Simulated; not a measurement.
All-electron atom: the thorium ion Th3+ in [Xe] 4f14 5d10 5f1 6s1 6p6 7p1 (not the ground configuration).

Method: scalar-relativistic Kohn-Sham, PBE, spin-polarised, spherical densities, point nucleus; open shells are filled with parallel spins first (spin-orbit coupling, left out, can overturn this in heavy ions); computed with a radial shooting solver on a logarithmic mesh with Libxc functionals.

Energy parts (eV):
| part | energy |
|---|---|
| total | -719590.01 |
| kinetic | 839803.14 |
| electron-nucleus | -1813540.03 |
| Hartree | 266465.80 |
| exchange-correlation | -12318.92 |

Orbitals (lengths in bohr, moments of r in powers of bohr):
orbital  occ.  eigenvalue (eV)   <1/r>       <r^4>      <r>
1s up       1        -110090.0   118.3   2.192e-07  0.01408
1s down     1        -110089.9   118.3   2.192e-07  0.01408
2s up       1        -20434.99   27.85  0.00003037  0.05918
2s down     1        -20434.95   27.85  0.00003037  0.05918
2p up       3        -17095.74   23.49  0.00002714  0.05487
2p down     3        -17095.70   23.49  0.00002714  0.05487
3s up       1        -5140.516   10.28    0.001074   0.1527
3s down     1        -5140.393   10.28    0.001074   0.1527
3p up       3        -4208.675   9.044    0.001264   0.1565
3p down     3        -4208.548   9.045    0.001264   0.1565
3d up       5        -3375.390   8.413   0.0009742   0.1422
3d down     5        -3375.285   8.413   0.0009742   0.1422
4s up       1        -1311.444   4.474     0.02202   0.3316
4s down     1        -1311.319   4.474     0.02202   0.3316
4p up       3        -1006.935   3.953     0.03038   0.3565
4p down     3        -1006.812   3.953     0.03037   0.3565
4d up       5        -691.9310   3.570     0.03860   0.3707
4d down     5        -691.7959   3.570     0.03859   0.3706
4f up       7        -354.6613   3.221     0.04685   0.3702
4f down     7        -354.4945   3.221     0.04680   0.3702
5s up       1        -308.5303   1.995      0.4149   0.6975
5s down     1        -308.0971   1.996      0.4133   0.6970
5p up       3        -215.9233   1.723      0.6865   0.7856
5p down     3        -215.3483   1.725      0.6813   0.7844
5d up       5        -116.4630   1.417       1.465   0.9306
5d down     5        -115.5840   1.422       1.445   0.9275
5f up       1         -29.1845  0.8812       12.97    1.481
5f down     0         -27.8395  0.8816       13.32    1.486
6s up       1         -71.7632  0.8640       9.307    1.520
6s down     0         -70.1432  0.8619       9.448    1.524
6p up       3         -48.5207  0.7098       19.53    1.818
6p down     3         -47.1246  0.7040       20.05    1.829
7p up       1         -18.0616  0.3178       418.4    3.979

The highest occupied level is 7p up at -18.062 eV. The configuration is held as typed, so some empty levels lie below it. Spin moment in Bohr magnetons: 3. Summed over all electrons, <r^2> = 65.44 bohr^2, which gives a Langevin (diamagnetic) susceptibility term of -51.8 x 10^-6 cm^3/mol.

The run behind this needed 0.34 s on one thread (processor not recorded).
